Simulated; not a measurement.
`CO[Si](N)(O)[SiH3]` + `CN[SiH2]O` → `CN([SiH3])[SiH2]O` + `CO[SiH](N)O`  (cleavage of the Si–Si bond)

Calculated with an electronic-structure code (gas phase, PBE0-D4/def2-TZVP geometries, no zero-point term in ΔE). CBS: MP2 limit from def2 TZ/QZ plus the TZ coupled-cluster correction, frozen cores. Each species was taken in one conformer, which may not be the lowest.

`CO[Si](N)(O)[SiH3]`:

Z-matrix (Å, degrees):
```
C
O 1 1.408
H 1 1.096 2 111.7
H 1 1.095 2 111.5 3 -121.5
H 1 1.091 2 108.2 3 119.1
Si 2 1.640 1 124.2 3 58.9
O 6 1.644 2 114.1 1 66.6
N 6 1.708 2 102.3 1 -174.9
Si 6 2.345 2 111.1 1 -49.5
H 7 0.961 6 115.8 2 69.8
H 8 1.007 6 119.5 2 30.7
H 8 1.006 6 121.1 2 178.0
H 9 1.491 6 110.0 2 -52.1
H 9 1.490 6 110.1 2 -170.7
H 9 1.490 6 113.0 2 68.5
```

`CN[SiH2]O`:

Cartesian coordinates in Å:
```
C -1.354 0.420 -0.682
N -0.365 0.640 0.349
Si 1.198 -0.040 0.383
O 1.364 -1.572 0.977
H -2.086 -0.356 -0.425
H -0.854 0.109 -1.603
H -1.903 1.339 -0.910
H -0.747 1.009 1.205
H 2.022 0.775 1.302
H 1.666 -0.026 -1.030
H 1.060 -2.298 0.432
```

`CN([SiH3])[SiH2]O`:

Z-matrix (Å, degrees):
```
C
N 1 1.461
H 1 1.095 2 111.0
H 1 1.094 2 110.6 3 -118.7
H 1 1.096 2 112.4 3 120.6
Si 2 1.730 1 116.0 3 -47.9
Si 2 1.719 1 119.4 3 139.7
H 6 1.483 2 108.5 1 179.4
H 6 1.490 2 109.8 1 58.6
H 6 1.491 2 111.6 1 -59.9
O 7 1.648 2 116.0 1 84.5
H 7 1.477 2 108.4 1 -158.6
H 7 1.489 2 106.0 1 -36.3
H 11 0.958 7 118.2 2 -75.3
```

`CO[SiH](N)O`:

```xyz
12

C     1.888   -0.506    0.533
O     0.820   -0.455   -0.386
Si   -0.539    0.421   -0.160
N    -1.725    0.093   -1.333
O    -1.063    0.009    1.342
H     1.560   -0.896    1.501
H     2.656   -1.168    0.127
H     2.332    0.484    0.687
H    -0.240    1.874   -0.251
H    -2.051   -0.848   -1.485
H    -1.730    0.623   -2.190
H    -1.907    0.370    1.614
```

```tsv
species	HF/def2-QZVPP energy (Eh)
`CO[Si](N)(O)[SiH3]`	-825.43922
`CN[SiH2]O`	-460.36395
`CN([SiH3])[SiH2]O`	-750.50146
`CO[SiH](N)O`	-535.32978
```

(1) Work out ΔE.

Largest T1 diagnostic among the species: 0.012.

## Answers

(1) ΔE = (-750.50146) + (-535.32978) − (-825.43922) − (-460.36395) = -0.02807 Eh = -73.7 kJ/mol. CCSD(T)/CBS gives -59.8 kJ/mol.

From PBE to PBE0 (25 % exact exchange), in def2-TZVPP and without D4, ΔE moves by −8.1 kJ/mol.

Wall times of runs on species here (11 to 15 atoms): PBE0-D4/def2-TZVPP single point (4 runs), 2.9 to 10 s each on 2 to 4 threads, plus one NVIDIA H100 GPU for 2 of the runs; MP2/def2-QZVPP single point (4 runs), 9 to 39 s each on 2 to 4 threads, plus one NVIDIA H100 GPU for 2 of the runs; CCSD(T)/def2-TZVPP single point (4 runs), 11 s to 5.7 min each on 2 to 4 threads, plus one NVIDIA H100 GPU for 2 of the runs; PBE0-D4/def2-TZVP vibrational analysis (2 runs), 2.4 to 2.9 min each on 2 to 4 threads. They ran on various AMD EPYC and Arm Neoverse processors. The hosts and some GPUs were shared with other jobs. The program was a development build.
